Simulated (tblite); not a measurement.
Parent: `[CH3:1][O:2][C@@H:3]([F:4])[SiH2:5][SiH3:6]` with C1–O2–C3–F4 66°, O2–C3–Si5–Si6 -46°, C2H9FOSi2.

Computed geometry: GFN2-xTB, gas phase. One conformer each, not checked by frequencies here.

```csv
coordinate of the parent,value
C1–O2,1.416 Å
O2–C3,1.376 Å
C3–F4,1.399 Å
C3–Si5,1.925 Å
Si5–Si6,2.312 Å
C1–O2–C3,115.5°
O2–C3–F4,109.6°
O2–C3–Si5,104.5°
F4–C3–Si5,110.0°
C3–Si5–Si6,105.4°
```

Task: How does the shared frame change in `[CH3:1][O:2][C@@H:3]([F:4])[SiH2:5][SiH2:6][C:7]([CH3:8])=[O:9]` with C1–O2–C3–F4 70°, O2–C3–Si5–Si6 39°, C3–Si5–Si6–C7 25°, Si5–Si6–C7–C8 -137°, C4H11FO2Si2? Atoms pair as C1 = C1, O2 = O2, C3 = C3, F4 = F4, Si5 = Si5, Si6 = Si6 (parent first).

Result: 
| parent | relative | value in the relative | change |
| --- | --- | --- | --- |
| C1–O2 | C1–O2 | 1.416 Å | 0.000 |
| O2–C3 | O2–C3 | 1.382 Å | +0.006 |
| C3–F4 | C3–F4 | 1.393 Å | -0.006 |
| C3–Si5 | C3–Si5 | 1.928 Å | +0.003 |
| Si5–Si6 | Si5–Si6 | 2.313 Å | +0.001 |
| C1–O2–C3 | C1–O2–C3 | 114.9° | -0.6 |
| O2–C3–F4 | O2–C3–F4 | 109.6° | 0.0 |
| O2–C3–Si5 | O2–C3–Si5 | 104.7° | +0.2 |
| F4–C3–Si5 | F4–C3–Si5 | 111.4° | +1.4 |
| C3–Si5–Si6 | C3–Si5–Si6 | 101.8° | -3.6 |

Of the parent's bonds, O2–C3 and C3–F4 change most and about equally (-0.006 to +0.006 Å). Bonds of the relative outside the shared frame: Si6–C7 1.932, C7–C8 1.501, C7=O9 1.212 Å. Point group C1 → C1.

Task: How does the shared frame change in `[CH3:1][O:2][C@H:3]([F:4])[SiH2:5][SiH2:6][OH:7]` with C1–O2–C3–F4 -65°, O2–C3–Si5–Si6 -38°, C3–Si5–Si6–O7 -170°, Si5–Si6–O7–H 180°, C2H9FO2Si2? Atoms pair as C1 = C1, O2 = O2, C3 = C3, F4 = F4, Si5 = Si5, Si6 = Si6 (parent first).

Result: 
| parent | relative | value in the relative | change |
| --- | --- | --- | --- |
| C1–O2 | C1–O2 | 1.416 Å | 0.000 |
| O2–C3 | O2–C3 | 1.379 Å | +0.003 |
| C3–F4 | C3–F4 | 1.394 Å | -0.005 |
| C3–Si5 | C3–Si5 | 1.926 Å | +0.001 |
| Si5–Si6 | Si5–Si6 | 2.299 Å | -0.013 |
| C1–O2–C3 | C1–O2–C3 | 115.3° | -0.2 |
| O2–C3–F4 | O2–C3–F4 | 109.8° | +0.2 |
| O2–C3–Si5 | O2–C3–Si5 | 105.1° | +0.6 |
| F4–C3–Si5 | F4–C3–Si5 | 110.4° | +0.4 |
| C3–Si5–Si6 | C3–Si5–Si6 | 105.9° | +0.5 |

Of the parent's bonds, Si5–Si6 changes most (-0.013 Å). Bonds of the relative outside the shared frame: Si6–O7 1.632 Å. Point group C1 → C1.

Run times: 3 timed runs behind this (GFN2-xTB geometry optimisation; inputs of 15 to 20 atoms) took 1 to 2.7 s of wall time each, on one thread of Arm Neoverse N1. The hosts were shared with other jobs.
